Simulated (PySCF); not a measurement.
## Heteronuclear NMR

Structure with atom numbers: `[CH3:1][SiH2:2][O:3][SiH2:4][CH2:5][F:6]`; H(Xn) means a hydrogen on atom n.

Computed data (PySCF): GIAO PBE0/pcSseg-1 shieldings, structure optimised with GFN2-xTB. Averaged over atoms made equivalent by symmetry, fast rotation or ring inversion, non-relativistic, one conformer, in vacuum.

**Question.** Predict the 19F NMR data.

**Answer.** 
| atoms | environment | σ (ppm) | δ (ppm) |
| --- | --- | --- | --- |
| F6 | fluorine on an sp3 carbon | 486.2 | -278.1 |

Shieldings were converted by a linear fit to measured shifts: 19F: δ = 146.13 − 0.903σ +14.6 on sp3 carbon (rms 6.0 ppm, 223 shifts, 7.0 ppm with the 5 outliers that the fit left out vs CFCl3, solution or neat liquid). Occasional misses reach two or three times the rms, and more in compound classes unlike the fitted ones.

On a 300 MHz spectrometer 19F resonates near 282.3 MHz, so 1 ppm is 282.3 Hz.

**Question.** Predict the 29Si NMR data.

**Answer.** 
| atoms | environment | σ (ppm) | δ (ppm) |
| --- | --- | --- | --- |
| Si2 | silicon bonded to C, O, 2 H | 367.8 | -22.4 |
| Si4 | silicon bonded to C, O, 2 H | 384.0 | -35.6 |

Shieldings were converted by a linear fit to measured shifts: 29Si (scatter 8.9 ppm rms, 25.8 ppm with the 6 outliers that the fit left out vs TMS, solution or neat liquid). Occasional misses reach two or three times the rms, and more in compound classes unlike the fitted ones.

On a 400 MHz spectrometer 29Si resonates near 79.5 MHz, so 1 ppm is 79.5 Hz.

**Question.** What are the 17O shifts?

**Answer.** 
```json
{"atoms": "O3", "environment": "oxygen bonded to 2 Si", "σ (ppm)": "315.1", "δ (ppm)": "-20.3"}
```

Shieldings were converted by a linear fit to measured shifts: 17O (scatter 10.7 ppm rms, 12.2 ppm with the 3 outliers that the fit left out vs liquid water, solution or neat liquid). Occasional misses reach two or three times the rms, and more in compound classes unlike the fitted ones.

On a 500 MHz spectrometer 17O resonates near 67.8 MHz, so 1 ppm is 67.8 Hz.

The PBE0/pcSseg-1 NMR shielding run behind this (15 atoms in its input) took 32 s (wall time) on one thread (processor not recorded).
